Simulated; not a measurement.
Values are calculated unless marked as measured or tabulated.
Q: Neutral rutherfordium: order these configurations by energy. Level of theory: non-relativistic Kohn-Sham, PBE, spin-polarised, spherical densities, point nucleus (a radial shooting solver on a logarithmic mesh with Libxc functionals). Open shells are filled with parallel spins first. [Rn] 5f14 6d1 7s2 7p1; [Rn] 5f14 6d2 7s1 7p1; [Rn] 5f14 6d2 7s2; [Rn] 5f14 6d3 7p1; [Rn] 5f14 6d3 7s1; [Rn] 5f14 6d4.

A: From the lowest, in eV above it: [Rn] 5f14 6d3 7s1 0.000; [Rn] 5f14 6d4 0.560; [Rn] 5f14 6d2 7s2 1.107; [Rn] 5f14 6d3 7p1 2.470; [Rn] 5f14 6d2 7s1 7p1 2.760; [Rn] 5f14 6d1 7s2 7p1 4.924.

Time and hardware: 6 timed runs behind this took 0.29 to 4.4 s of wall time each (median 0.3 s), on one thread (processor not recorded).
